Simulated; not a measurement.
Species: MoH₂, net charge 0, quintet state. The spin state was set by rule; other spins were not relaxed. SMILES: [MoH2]

Atoms: Mo1, H2, H3. Bonds: Mo1-H2, Mo1-H3.

Optimised bond lengths (Å) and angles (degrees) at several levels: HF/def2-TZVP with the program; SVWN5/def2-TZVP with the program; PBE/def2-TZVP with the program.

```
coordinate  HF/def2-TZVP  SVWN5/def2-TZVP  PBE/def2-TZVP
----------  ------------  ---------------  -------------
Mo1-H2             1.766            1.697          1.707
H2-Mo1-H3          113.5            106.7          108.4
```
